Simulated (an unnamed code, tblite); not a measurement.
Removing and adding an electron: Ti(OiPr)2Cl2 (C₆H₁₄Cl₂O₂Ti). Charge 0, multiplicity 1. Geometry: PBE-D4/def2-SVP. The unnamed code, gas phase; energy differences of separate SCF runs; the oxidised species was run as a doublet alone; the reduced species was run as a doublet alone.

```xyz
25

Ti    0.487   -0.292    1.498
O    -0.618   -1.301    0.574
C    -1.895   -1.493   -0.023
C    -2.451   -0.148   -0.494
C    -2.801   -2.201    0.982
H    -1.732   -2.154   -0.908
H    -2.598    0.529    0.374
H    -3.427   -0.285   -1.000
H    -1.756    0.342   -1.205
H    -2.358   -3.168    1.293
H    -2.930   -1.570    1.886
H    -3.798   -2.398    0.539
O     0.972    1.086    0.519
C     1.695    1.610   -0.588
C     1.739    0.574   -1.713
C     3.082    2.035   -0.107
H     1.131    2.508   -0.936
H     2.278   -0.336   -1.373
H     2.263    0.982   -2.600
H     0.715    0.278   -2.019
H     3.000    2.784    0.705
H     3.632    1.155    0.285
H     3.665    2.480   -0.938
Cl    2.335   -1.447    1.961
Cl   -0.628    0.428    3.289
```

The xTB rows come from tblite. Single mean-field runs in def2-TZVP are fitted with def2-universal-jkfit. HOMO above LUMO, or a gap near zero within one spin, warns that the state may not be the lowest or that an electron is smeared out.

```
            level  −HOMO (eV)  vertical IE (eV)  −LUMO (eV)  vertical EA (eV)  HOMO–LUMO gap (eV)  IE − EA (eV)                       remarks
         GFN1-xTB       12.59             14.56        9.48              6.84                3.10          7.71                             –
     HF/def2-TZVP       11.86                 –       -1.85              1.67               13.71             –                             –
PBE0-D4/def2-TZVP        8.35              9.84        2.15              0.84                6.21          9.00  HOMO above zero (-1 doublet)
```

Task: Estimate the rows for GFN2-xTB, PBE-D4/def2-TZVP.

Result: 
| level | −HOMO (eV) | vertical IE (eV) | −LUMO (eV) | vertical EA (eV) | HOMO–LUMO gap (eV) | IE − EA (eV) | remarks |
| --- | --- | --- | --- | --- | --- | --- | --- |
| GFN2-xTB | 11.24 | 13.32 | 7.87 | 5.12 | 3.37 | 8.20 | – |
| PBE-D4/def2-TZVP | 6.91 | 9.21 | 2.98 | 0.24 | 3.92 | 8.96 | HOMO above zero (-1 doublet), gap within one spin near zero (+1 doublet), gap within one spin near zero (-1 doublet) |

Run but left out: HF/def2-TZVP (charge +1 doublet: ⟨S²⟩ 1.28, where a pure state has 0.75).   A HOMO above zero means that the electron is unbound at that level or that self-interaction error raises the level; the energy of removing that electron tells which. Raw xTB energy differences between charge states are shifted by several eV; the methods need an empirical correction for them. Sets without diffuse functions give affinities that are too small.

Time and hardware: 14 timed runs behind this (inputs of 25 atoms), on 1 to 2 threads of AMD EPYC 7R13, plus one NVIDIA H100 GPU for 8 of the runs. Of these: PBE-D4/def2-TZVP single point in the unnamed code (3 runs), 4.7 to 13 s each on one NVIDIA H100 GPU, with 2 threads; PBE0-D4/def2-TZVP single point in the unnamed code (3 runs), 4.5 to 14 s each on one NVIDIA H100 GPU, with 2 threads. The times give a sense of scale, and aren't a controlled comparison. The hosts and some GPUs were shared, and the unnamed code was a development build.
